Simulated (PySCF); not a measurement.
Compound: RuCp(CO)2I, C7H5IO2Ru (singlet state).
Cartesian coordinates in Å at the PBE0-D3(BJ)/def2-SVP level; atoms count from 1:
```xyz
16
C7H5IO2Ru angstrom
Ru    -0.0409   -0.0284   -0.7179
C     -1.2196    0.1184    1.1904
C     -0.1756    1.1025    1.1733
C      1.0742    0.4209    1.1343
C      0.8098   -0.9904    1.1305
C     -0.5998   -1.1611    1.1645
H     -2.2899    0.3105    1.2302
H     -0.3105    2.1826    1.2116
H      2.0566    0.8905    1.1401
H      1.5510   -1.7870    1.1154
H     -1.1222   -2.1156    1.1210
C      1.4173   -0.1077   -1.8815
O      2.3415   -0.1552   -2.5534
C     -0.8961    1.2297   -1.7987
O     -1.4309    2.0320   -2.4139
I     -1.1992   -1.9757   -2.1794
```

Method: TDDFT PBE0/def2-SVPD, vertical, gas phase, core orbitals frozen in the response, def2 core potentials past Kr (PySCF 2.14.0, density-fitted response routines). Spin–orbit coupling is left out.

Kohn–Sham orbitals with the atoms that hold most of them (Löwdin shares over 4%, at most four atoms; ? is withheld):

```csv
orbital,ε (eV),atoms
HOMO-3,-8.17,"Ru1 40%, I16 21%, C5 8%, C2 8%"
HOMO-2,-7.59,"Ru1 29%, I16 22%, C4 8%, C3 7%"
HOMO-1,-6.43,?
HOMO,-6.24,"I16 74%, Ru1 16%"
LUMO,-1.93,?
LUMO+1,-1.14,"Ru1 27%, C12 15%, C14 14%, O13 9%"
LUMO+2,-0.54,"Ru1 22%, C12 17%, C14 16%, O13 13%"
```

(1) Which atoms hold the LUMO, and with what shares?

(2) Give the leading atoms of the HOMO-1.

(3) The HOMO–LUMO gap is 4.31 eV. Where does the response calculation put the lowest singlet, and from which orbitals?

(4) Give energy, strength and leading configuration of S1, S2, S3 and S4, and follow the Löwdin shares of the leading atoms from the occupied to the empty orbital.

## Answers

(1) Ru1 (bonded to 7 C and I) 41%; I16 (bonded to Ru) 28%; C6 (bonded to 2 C, Ru and H) 10%.

(2) I16 (bonded to Ru) 81%; Ru1 (bonded to 7 C and I) 12%.

(3) S1 is at 2.84 eV (f = 0.0001), 1.47 eV below the gap, made of HOMO→LUMO (96%). 

(4) 
- S1 (2.84 eV, f 0.0001), HOMO→LUMO (96%): I16 74% → 28%, Ru1 16% → 41%; the Löwdin share of ruthenium is 16% in HOMO and 41% in LUMO
- S2 (3.05 eV, f 0.0002), HOMO-1→LUMO (94%): I16 81% → 28%, Ru1 12% → 41%; the Löwdin share of ruthenium is 12% in HOMO-1 and 41% in LUMO
- S3 (3.85 eV, f 0.0046), HOMO→LUMO+1 (91%): I16 74% → at most 10%, Ru1 16% → 27%, C12 at most 4% → 15%; the Löwdin share of ruthenium is 16% in HOMO and 27% in LUMO+1
- S4 (4.09 eV, f 0.0000), HOMO-1→LUMO+1 (90%): I16 81% → at most 10%, Ru1 12% → 27%, C12 at most 4% → 15%; the Löwdin share of ruthenium is 12% in HOMO-1 and 27% in LUMO+1

Löwdin shares depend on the basis, the more so with diffuse functions.

On one thread, Intel Xeon at 2.50 GHz (x86_64) (shared host), this took 21 min wall (with the writing of density and orbital grids) and 1.6 GiB of memory at its peak.
